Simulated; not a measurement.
Two members of one family (Oligo(EDOT), silylethynyl ends), computed with an electronic-structure code in the gas phase. Binding counts from free atoms in the multiplicity of their measured ground term, without zero-point energy. The structures are stationary points that may keep the symmetry of their start.

First: C[Si](C)(C)C#Cc1sc(-c2sc(-c3sc(C#C[Si](C)(C)C)c4c3OCCO4)c3c2OCCO3)c2c1OCCO2 (singlet, charge 0, PBE-D4/def2-SVP geometry).

```xyz
69

C    -0.661    4.118    9.276
Si   -2.186    3.170    8.679
C    -2.622    1.799    9.907
C    -3.645    4.358    8.471
C    -1.818    2.394    7.049
C    -1.557    1.865    5.959
C    -1.267    1.276    4.722
S    -1.341    2.199    3.219
C    -0.881    0.808    2.249
C    -0.706    0.877    0.829
S    -0.195   -0.503   -0.135
C    -0.174    0.438   -1.622
C     0.217   -0.175   -2.862
S     1.445   -1.429   -2.890
C     1.325   -1.630   -4.637
C     2.093   -2.579   -5.326
C     2.774   -3.421   -5.928
Si    3.790   -4.674   -6.817
C     5.052   -3.784   -7.910
C     4.674   -5.740   -5.529
C     2.650   -5.744   -7.884
C     0.382   -0.734   -5.152
C    -0.247    0.074   -4.156
O    -1.238    0.959   -4.457
C    -1.245    1.300   -5.844
C    -1.154    0.049   -6.709
O     0.070   -0.654   -6.473
C    -0.566    1.754   -1.369
C    -0.876    1.990    0.003
O    -1.272    3.207    0.475
C    -0.979    4.268   -0.439
C    -1.357    3.875   -1.863
O    -0.601    2.745   -2.303
C    -0.691   -0.305    3.073
C    -0.904   -0.049    4.456
O    -0.762   -1.006    5.412
C    -0.713   -2.325    4.858
C     0.187   -2.377    3.629
O    -0.321   -1.530    2.594
H    -0.854    4.595   10.260
H    -0.382    4.914    8.556
H     0.210    3.439    9.386
H    -3.512    1.231    9.567
H    -1.782    1.084   10.015
H    -2.845    2.225   10.907
H    -4.547    3.820    8.117
H    -3.889    4.850    9.435
H    -3.408    5.149    7.731
H     5.721   -3.144   -7.301
H     5.679   -4.516   -8.460
H     4.544   -3.137   -8.654
H     5.332   -5.121   -4.885
H     5.303   -6.510   -6.024
H     3.946   -6.258   -4.874
H     3.234   -6.507   -8.439
H     2.103   -5.123   -8.623
H     1.899   -6.269   -7.258
H    -0.394    1.983   -6.070
H    -2.194    1.838   -6.035
H    -1.165    0.311   -7.785
H    -2.019   -0.620   -6.496
H    -1.561    5.148   -0.103
H     0.107    4.516   -0.390
H    -2.446    3.645   -1.915
H    -1.133    4.700   -2.567
H    -1.742   -2.656    4.584
H    -0.328   -2.989    5.655
H     1.220   -2.061    3.901
H     0.225   -3.401    3.212
```

| level | HOMO (eV) | LUMO (eV) | gap (eV) | binding per atom (eV) |
| --- | --- | --- | --- | --- |
| PBE-D4/def2-SVP | -4.11 | -2.29 | 1.82 | 4.93 |
| PBE0-D4/def2-SVP | -4.99 | -1.84 | 3.15 | 4.81 |

Second: C34H34O8S4Si2 (singlet, charge 0, PBE-D4/def2-SVP geometry).

```xyz
82

C     3.075  -10.910    4.586
Si    3.275  -10.022    2.927
C     5.092   -9.584    2.632
C     2.638  -11.113    1.518
C     2.285   -8.470    2.983
C     1.617   -7.427    3.036
C     0.866   -6.246    3.090
S     0.822   -5.105    1.746
C    -0.244   -4.003    2.601
C    -0.635   -2.755    2.008
S     0.470   -1.888    0.947
C    -0.676   -0.579    0.682
C    -0.384    0.541   -0.158
S    -1.507    1.882   -0.380
C    -0.397    2.735   -1.452
C    -0.710    4.002   -2.038
S     0.410    4.865   -3.082
C    -0.703    6.220   -3.293
C    -0.364    7.323   -4.086
C    -0.049    8.294   -4.789
Si    0.427    9.739   -5.827
C     1.128    9.107   -7.468
C     1.739   10.754   -4.915
C    -1.115   10.792   -6.133
C    -1.884    5.986   -2.579
C    -1.882    4.750   -1.879
O    -2.932    4.331   -1.111
C    -3.820    5.405   -0.794
C    -4.121    6.241   -2.032
O    -2.933    6.851   -2.546
C     0.774    1.990   -1.618
C     0.781    0.768   -0.897
O     1.835   -0.100   -0.921
C     3.023    0.508   -1.437
C     2.719    1.319   -2.691
O     1.819    2.394   -2.398
C    -1.842   -0.823    1.413
C    -1.829   -2.044    2.145
O    -2.908   -2.478    2.854
C    -3.831   -1.423    3.127
C    -4.107   -0.600    1.875
O    -2.912    0.028    1.404
C    -0.556   -4.517    3.863
C     0.053   -5.781    4.129
O    -0.114   -6.448    5.302
C    -1.191   -5.919    6.079
C    -1.147   -4.397    6.101
O    -1.315   -3.861    4.788
H     2.012  -11.157    4.777
H     3.658  -11.855    4.596
H     3.434  -10.274    5.421
H     5.480   -8.937    3.445
H     5.717  -10.501    2.591
H     5.217   -9.040    1.674
H     2.727  -10.593    0.543
H     3.219  -12.058    1.459
H     1.570  -11.373    1.670
H     1.434    9.954   -8.117
H     2.017    8.466   -7.297
H     0.375    8.505   -8.016
H     2.049   11.632   -5.520
H     1.351   11.122   -3.944
H     2.641   10.141   -4.711
H    -0.866   11.678   -6.753
H    -1.546   11.151   -5.176
H    -1.896   10.207   -6.661
H    -3.369    6.048   -0.003
H    -4.745    4.945   -0.395
H    -4.584    5.598   -2.815
H    -4.819    7.065   -1.790
H     3.729   -0.316   -1.663
H     3.477    1.167   -0.662
H     3.641    1.781   -3.095
H     2.275    0.659   -3.471
H    -3.427   -0.765    3.931
H    -4.761   -1.901    3.493
H    -4.528   -1.255    1.078
H    -4.830    0.213    2.087
H    -1.078   -6.334    7.100
H    -2.165   -6.262    5.660
H    -0.176   -4.056    6.532
H    -1.971   -3.988    6.718
```

Question: Estimate how these quantities change from the first to the second (second minus first).

Answer: 
```csv
level,Δ HOMO (eV),Δ LUMO (eV),Δ gap (eV),Δ binding per atom (eV)
PBE-D4/def2-SVP,0.23,-0.01,-0.24,0.07
PBE0-D4/def2-SVP,0.27,-0.05,-0.32,0.06
```

Time and hardware: 13 timed runs behind this (inputs of 69 to 82 atoms) took 8 s to 2 min of wall time each (median 14 s), on one NVIDIA H100 GPU, with 4 threads of AMD EPYC 7R13. Among them: PBE-D4/def2-SVP single point (5 runs), 8 to 14 s each; PBE0-D4/def2-SVP single point (5 runs), 9.5 to 28 s each; PBE-D4/def2-SVP relaxation (2 runs), 1.9 to 2 min each. Launch command: `dft run in.yaml --threads 4 --pin off --events-out ev --progress --plain --max-ram 66560MiB --backend cuda --devices 0, --max-vram 37GiB`. The times give a sense of scale, and aren't a controlled comparison. The hosts and some GPUs were shared, so the times are rough. The program was a development build.
